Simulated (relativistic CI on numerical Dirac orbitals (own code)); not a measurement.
## Calculated levels, Mt⁹⁹⁺

These numbers are calculated, not measured: Dirac-Coulomb-Breit CI, KLI orbitals optimised for each configuration, model QED (radiative potential, 1s self-energy scaled to tabulated hydrogen-like ionisation energies), unscaled Slater integrals (own radial code, finite nucleus).

Configurations in the expansion (outside the closed core 1s2): 2s2 2p6, 2s2 2p5 3s, 2s2 2p5 3p, 2s2 2p5 3d, 2s 2p6 3s, 2s2 2p5 4s, 2s 2p6 3p, 2s2 2p5 4p, 2s2 2p4 3s2, 2s2 2p5 4d, 2s2 2p5 4f, 2s 2p6 3d, 2s2 2p4 3s 3p, 2s2 2p5 5s, 2s2 2p4 3s 3d, 2s2 2p5 5p, 2s2 2p4 3p2, 2s2 2p5 5d, 2s2 2p5 5f, 2s2 2p5 5g, 2s2 2p4 3p 3d, 2s2 2p4 3d2, 2s 2p5 3s2, 2s 2p6 4s, 2s 2p6 4p, 2s 2p5 3s 3p, 2s 2p6 4d, 2s 2p6 4f, 2s 2p5 3s 3d, 2s 2p5 3p2, 2s 2p5 3p 3d, 2s 2p6 5s, 2s 2p6 5p, 2s 2p6 5d, 2s 2p6 5f, 2s 2p6 5g. Levels of other configurations are missing.

```
No.  Configuration  Term  J   E (eV)    %  Next component (%)       jj configuration (%)
  1        2s2 2p6    1S  0      0.0  100                                   closed (100)
  2     2s2 2p5 3s   3P°  2  17453.5  100                               2p3/2^3 3s (100)
  3     2s2 2p5 3s   1P°  1  17469.7   67              33 3P°           2p3/2^3 3s (100)
  4     2s2 2p5 3p    3D  2  17730.6   50               33 1D        2p3/2^3 3p1/2 (100)
  5     2s2 2p5 3p    3P  1  17732.8   50               30 3S        2p3/2^3 3p1/2 (100)
  6     2s2 2p5 3p    3D  3  20403.6  100                            2p3/2^3 3p3/2 (100)
  7     2s2 2p5 3p    1P  1  20406.0   56               37 3S        2p3/2^3 3p3/2 (100)
  8     2s2 2p5 3p    3P  2  20428.4   67               33 1D        2p3/2^3 3p3/2 (100)
  9     2s2 2p5 3p    1S  0  20530.9   65               34 3P        2p3/2^3 3p3/2 (100)
 10     2s2 2p5 3d   3P°  0  20667.6  100                            2p3/2^3 3d3/2 (100)
 11     2s2 2p5 3d   3F°  3  20673.1   53              40 1F°        2p3/2^3 3d3/2 (100)
 12     2s2 2p5 3d   3P°  1  20680.6   57              38 3D°        2p3/2^3 3d3/2 (100)
 13     2s2 2p5 3d   3D°  2  20692.9   54              19 1D°        2p3/2^3 3d3/2 (100)
 14     2s2 2p5 3d   3F°  4  21178.0  100                            2p3/2^3 3d5/2 (100)
 15     2s2 2p5 3d   1D°  2  21193.1   47              42 3P°        2p3/2^3 3d5/2 (100)
 16     2s2 2p5 3d   3D°  3  21208.4   71              27 1F°        2p3/2^3 3d5/2 (100)
 17     2s2 2p5 3d   1P°  1  21249.8   62              26 3P°        2p3/2^3 3d5/2 (100)
 18     2s2 2p5 4s   3P°  2  26404.3  100                               2p3/2^3 4s (100)
 19     2s2 2p5 4s   1P°  1  26409.5   67              33 3P°           2p3/2^3 4s (100)
 20     2s2 2p5 4p    3D  2  26515.0   50               33 1D        2p3/2^3 4p1/2 (100)
 21     2s2 2p5 4p    3P  1  26516.0   50               30 3S        2p3/2^3 4p1/2 (100)
 22     2s2 2p5 3s   3P°  0  26906.0  100                         2p1/2 2p3/2^4 3s (100)
 23     2s2 2p5 3s   3P°  1  26907.4   67              33 1P°     2p1/2 2p3/2^4 3s (100)
 24     2s2 2p5 3p    3D  1  27161.4   74               22 1P  2p1/2 2p3/2^4 3p1/2 (100)
 25     2s2 2p5 3p    3P  0  27268.9   64               34 1S   2p1/2 2p3/2^4 3p1/2 (98)
 26     2s2 2p5 4p    1P  1  27605.8   55               36 3S         2p3/2^3 4p3/2 (99)
 27     2s2 2p5 4p    3D  3  27606.7  100                            2p3/2^3 4p3/2 (100)
 28     2s2 2p5 4p    3P  2  27616.2   67               33 1D        2p3/2^3 4p3/2 (100)
 29     2s2 2p5 4p    1S  0  27651.4   64               33 3P         2p3/2^3 4p3/2 (97)
 30     2s2 2p5 4d   3P°  0  27706.5  100                            2p3/2^3 4d3/2 (100)
 31     2s2 2p5 4d   3F°  3  27708.4   53              40 1F°        2p3/2^3 4d3/2 (100)
 32     2s2 2p5 4d   3P°  1  27711.1   57              38 3D°        2p3/2^3 4d3/2 (100)
 33     2s2 2p5 4d   3D°  2  27715.7   54              19 1D°        2p3/2^3 4d3/2 (100)
 34      2s 2p6 3s    3S  1  27799.0   99     1 2s2 2p5 4p 1P                 2s 3s (99)
 35      2s 2p6 3s    1S  0  27881.0   98     1 2s2 2p5 4p 1S                 2s 3s (98)
 36     2s2 2p5 4d   3F°  4  27926.9  100                            2p3/2^3 4d5/2 (100)
 37     2s2 2p5 4d   1D°  2  27932.5   47              42 3P°        2p3/2^3 4d5/2 (100)
 38     2s2 2p5 4d   3D°  3  27938.3   71              27 1F°        2p3/2^3 4d5/2 (100)
 39     2s2 2p5 4d   1P°  1  27952.9   61              27 3P°        2p3/2^3 4d5/2 (100)
 40     2s2 2p5 4f    3G  4  27975.9   53               43 1G        2p3/2^3 4f5/2 (100)
 41     2s2 2p5 4f    3D  1  27977.2  100                            2p3/2^3 4f5/2 (100)
 42     2s2 2p5 4f    3F  2  27980.7   50               41 3D        2p3/2^3 4f5/2 (100)
 43     2s2 2p5 4f    3F  3  27982.3   50               23 1F        2p3/2^3 4f5/2 (100)
 44      2s 2p6 3p   3P°  1  28074.0   67              33 1P°             2s 3p1/2 (100)
 45     2s2 2p5 4f    3G  5  28074.4  100                            2p3/2^3 4f7/2 (100)
 46     2s2 2p5 4f    1D  2  28078.2   58               36 3D        2p3/2^3 4f7/2 (100)
 47     2s2 2p5 4f    1F  3  28079.2   43               41 3D        2p3/2^3 4f7/2 (100)
 48     2s2 2p5 4f    3F  4  28080.7   72               23 1G        2p3/2^3 4f7/2 (100)
 49      2s 2p6 3p   3P°  0  28080.8  100                                 2s 3p1/2 (100)
 50     2s2 2p5 3p    3D  2  29864.2   50               33 1D  2p1/2 2p3/2^4 3p3/2 (100)
 51     2s2 2p5 3p    3P  1  29867.2   50               29 3S  2p1/2 2p3/2^4 3p3/2 (100)
 52     2s2 2p5 3d   3F°  2  30134.1   75              20 1D°  2p1/2 2p3/2^4 3d3/2 (100)
 53     2s2 2p5 3d   3D°  1  30160.1   50              34 1P°  2p1/2 2p3/2^4 3d3/2 (100)
 54     2s2 2p5 5s   3P°  2  30314.4  100                               2p3/2^3 5s (100)
 55     2s2 2p5 5s   1P°  1  30317.1   67              33 3P°           2p3/2^3 5s (100)
 56     2s2 2p5 5p    3D  2  30368.8   50               33 1D        2p3/2^3 5p1/2 (100)
 57     2s2 2p5 5p    3P  1  30369.4   50               30 3S        2p3/2^3 5p1/2 (100)
 58     2s2 2p5 3d   3P°  2  30651.1   47              35 3D°   2p1/2 2p3/2^4 3d5/2 (98)
 59     2s2 2p5 3d   3F°  3  30654.7   44              33 1F°  2p1/2 2p3/2^4 3d5/2 (100)
 60      2s 2p6 3p   3P°  2  30761.4   98    1 2s2 2p5 3d 3P°              2s 3p3/2 (98)
 61      2s 2p6 3p   1P°  1  30773.3   67              33 3P°             2s 3p3/2 (100)
 62     2s2 2p5 5p    3D  3  30914.0  100                            2p3/2^3 5p3/2 (100)
 63     2s2 2p5 5p    1P  1  30914.6   56               37 3S        2p3/2^3 5p3/2 (100)
 64     2s2 2p5 5p    3P  2  30918.6   67               33 1D        2p3/2^3 5p3/2 (100)
 65     2s2 2p5 5p    1S  0  30934.3   67               33 3P        2p3/2^3 5p3/2 (100)
 66     2s2 2p5 5d   3P°  0  30962.8  100                            2p3/2^3 5d3/2 (100)
 67     2s2 2p5 5d   3F°  3  30963.6   53              40 1F°        2p3/2^3 5d3/2 (100)
 68     2s2 2p5 5d   3P°  1  30965.1   56              38 3D°        2p3/2^3 5d3/2 (100)
 69     2s2 2p5 5d   3D°  2  30967.1   54              20 1D°        2p3/2^3 5d3/2 (100)
 70      2s 2p6 3d    3D  1  31025.3   93     7 2s2 2p5 5f 3D              2s 3d3/2 (93)
```

Energies count from the lowest computed level; ° marks odd parity. Filled j subshells are mostly left out of the jj labels.

The mean weight of the leading LS term, summed over parents, in these 70 levels is 70 %, and that of the leading jj configuration (from the same eigenvectors) 100 %, so jj coupling describes them better and the LS labels are nominal.

At this charge energies of transitions that change n are usually good to better than 1 %, and those within a shell (Δn = 0) to a few per cent.

LS names give the leading component of a level, which can be under half, so a name can repeat, a term be missing and a line seem to break the LS rules.

The calculation behind this took 4.2 s (wall time) on one thread (processor not recorded).
